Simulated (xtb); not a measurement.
Here is a job for xtb.
```
$ xtb mol.xyz --gfn 2 --uhf 1 --etemp 10000 --json

# file mol.xyz
9

H     -0.00306512     0.07735829     2.15139521
N     -0.00173582     0.06478905     1.14577413
C     -0.00544177     1.14296516     0.34032033
C      0.00416020    -1.05198339     0.35633521
C     -0.00219146     0.77883833    -0.96507126
C      0.00402130    -0.64308464    -0.94873942
H      0.00794089    -2.03683772     0.77993376
H     -0.00387345     1.41173950    -1.82730995
H      0.00785878    -1.26619621    -1.82150703
```

**Question.** What does this run give for the partial charges in atom order, dipole moment, total energy (a free energy at this electronic temperature)?

**Answer.** 
```yaml
partial_charges_in_atom_order: H1 0.16, N2 -0.06, C3 -0.10, C4 0.00, C5 -0.04, C6 -0.05, H7 0.03, H8 0.04, H9 0.03
dipole_moment: 2.02 D
total energy (a free energy at this electronic temperature): -13.444087 Ha
```
